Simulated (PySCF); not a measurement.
Input of a run (PBE0-D3(BJ)/def2-SVP geometry optimisation, gas phase (PySCF 2.14.0)), started from GFN2-xTB:
```
{"job": {"xc": "PBE0", "basis": "def2-SVP", "d3": "d3bj", "grid": 1, "maxiter": 40, "shake": 0.03, "kind": "geom"}, "charge": 0, "multiplicity": 1}
Cu     0.066390    -0.076320    -1.835010
As    -0.019850    -0.011640     0.467180
C      1.659060     0.183910     1.354650
C     -0.933300     1.406000     1.363420
C     -0.710680    -1.608860     1.340320
H      1.575090     0.187260     2.456840
H      2.215070     1.127610     1.092350
H      2.430570    -0.606930     1.071180
H     -0.666910     2.397690     1.135760
H     -2.090810     1.322400     1.113570
H     -0.979090     1.288240     2.484500
H     -1.722390    -1.750030     1.097990
H     -0.206550    -2.435260     1.051320
H     -0.701620    -1.461460     2.476750
C      0.001380    -0.033530    -3.824980
H     -0.986830     0.069380    -4.250060
H      0.498790    -0.850740    -4.269810
H      0.515360     0.869200    -4.248260
```

Output (energies in Eh, forces in Eh/bohr):
```
step   0  E = -4034.70041149  max force = 0.081552
step   1  E = -4034.72640150  max force = 0.014073
step   2  E = -4034.72794014  max force = 0.002246
step   3  E = -4034.72810670  max force = 0.001033
step   4  E = -4034.72813662  max force = 0.000684
step   5  E = -4034.72815302  max force = 0.000312
step   6  E = -4034.72815613  max force = 0.000293
optimisation converged
```

Problem. Summarise the run.

Solution. The energy falls by 0.755 eV over 7 energy and gradient evaluations, the largest force component goes from 0.0816 to 2.9e-04 Eh/bohr, and the atoms move by 0.069 Å rms after alignment. Among the bonds, C4–H10 and C5–H13 change most and about equally (-0.088 to +0.088 Å). Bonds longer at the end by more than 0.005 Å: 8 of 17; shorter: 8. Among the angles that change most is H10–C4–H11, from 99.3° to 109.6°. The energy never rose by more than 1e-6 Eh on the way. The first step brought 94 % of the lowering.

Problem. What are the final bond lengths?

Solution. Cu1–As2 2.319 Å, Cu1–C15 1.926 Å, As2–C3 1.945 Å, As2–C4 1.945 Å, As2–C5 1.945 Å, C3–H6 1.100 Å, C3–H7 1.099 Å, C3–H8 1.099 Å, C4–H9 1.099 Å, C4–H10 1.099 Å, C4–H11 1.100 Å, C5–H12 1.099 Å, C5–H13 1.099 Å, C5–H14 1.100 Å, C15–H16 1.105 Å, C15–H17 1.104 Å, C15–H18 1.105 Å. Numbering counts from 1 in the input's order; the species is Cu(AsMe3)Me (`[CH3][Cu]<-[As](C)(C)C`).

The run used 179 basis functions and 48 SCF cycles in all. Hardware: one thread, Arm Neoverse V1 (aarch64), no GPU, on a shared host. Cost: 2.9 min wall, 0.80 GiB resident at most.

Not checked by PBE0-D3(BJ)/def2-SVP frequencies.
